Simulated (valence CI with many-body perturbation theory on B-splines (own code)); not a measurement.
Ds96+: fill in the table

Calculated by configuration interaction combined with many-body perturbation theory (CI+MBPT): four valence electrons over a frozen Dirac-Fock core [Ne], radial functions for each j: 11 s, 11 p, 10 d, 8 f, 5 g, 2 h, with the one-electron correlation potential Σ1, the two-electron term Σ2, the three-electron term Σ3, Breit, model QED; selected CI, second order for the rest, scaled by the run's own slope (own B-spline code, finite nucleus).

The last digits are not significant, and no measured levels were compared; by estimate large intervals hold to a few tenths of a per cent, small ones and those within an open d or f shell to about a per cent. Among the levels kept, up to 720 cm⁻¹ of a level comes from second order outside the variational space, and about a tenth of that is noise between levels of different J, which matters for small intervals.

| Level | E (× 10³ cm⁻¹) |
| --- | --- |
| (3s^2 3p1/2^2) J=0 | 0.00 |
| (3s^2 3p1/2 3p3/2) J=1 | 21688 |
| (3s^2 3p1/2 3p3/2) J=2 | ? |
| (3s 3p1/2^2 3p3/2) J=2 | ? |
| (3s 3p1/2^2 3p3/2) J=1 | ? |
| (3s^2 3p1/2 3d3/2) J=2 | ? |
| (3s^2 3p1/2 3d3/2) J=1 | 25375 |
| (3s 3p1/2^2 3d3/2) J=1 | 27327 |
| (3s 3p1/2^2 3d3/2) J=2 | 27437 |
| (3s^2 3p1/2 3d5/2) J=2 | 28953 |
| (3s^2 3p1/2 3d5/2) J=3 | 28992 |
| (3s 3p1/2^2 3d5/2) J=3 | 31590 |
| (3s 3p1/2^2 3d5/2) J=2 | 31799 |
| (3s^2 3p3/2^2) J=2 | 43618 |
| (3s^2 3p3/2^2) J=0 | 43890 |
| (3s 3p1/2 3p3/2^2) J=2 [a] | 45833 |
| (3s 3p1/2 3p3/2^2) J=3 | ? |
| (3s 3p1/2 3p3/2^2) J=0 | 46192 |
| (3s 3p1/2 3p3/2^2) J=2 [b] | ? |
| (3s 3p1/2 3p3/2^2) J=1 [a] | 46402 |

Levels are named by their leading jj configuration (3d3/2^4 stands for four electrons in 3d with j = 3/2), which in mixed levels can hold well under half, so a name can repeat and another be missing. Letters in brackets count levels of one name in rising energy.

Q: The levels stand in rising order. What does the calculation give for the missing energies?

A: (3s^2 3p1/2 3p3/2) J=2 21790; (3s 3p1/2^2 3p3/2) J=2 24313; (3s 3p1/2^2 3p3/2) J=1 24588; (3s^2 3p1/2 3d3/2) J=2 24627; (3s 3p1/2 3p3/2^2) J=3 46101; (3s 3p1/2 3p3/2^2) J=2 [b] 46352.

Timing: the calculation behind this took 84 s of wall time on one thread of Intel Xeon 6975P-C (Granite Rapids). The host was shared with other jobs, which can slow a run.
